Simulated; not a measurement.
Z-matrix (Å, degrees):
```
Si
B 1 2.040
Si 1 2.713 2 48.3
C 1 1.900 2 89.1 3 -19.6
H 1 1.495 2 108.9 3 91.0
H 1 1.494 2 123.5 3 -141.3
C 2 1.542 1 138.4 3 179.5
H 3 1.495 1 103.1 2 103.7
H 3 1.494 1 148.6 2 -87.8
H 4 1.089 1 118.6 2 144.7
H 4 1.095 1 109.4 2 -90.1
H 7 1.106 2 102.6 1 90.7
H 7 1.092 2 115.7 1 -23.9
H 7 1.092 2 115.6 1 -154.8
```

Charge 0, multiplicity 1.

Question: List the r2SCAN/def2-TZVPP orbital energies in eV. (Best estimate.)

Answer: The calculation gave: Occupied: -1790.48, -1790.48, -272.73, -272.51, -180.63, -140.96, -140.96, -95.82, -95.82, -95.82, -95.81, -95.79, -95.79, -18.51, -18.08, -13.76, -12.73, -10.86, -10.62, -10.43, -10.17, -9.77, -8.37, -8.27, -7.39, -7.12, -5.76. Lowest empty: -2.95, -0.30, 0.71, 1.18, 1.21, 1.57, 1.75, 1.89.
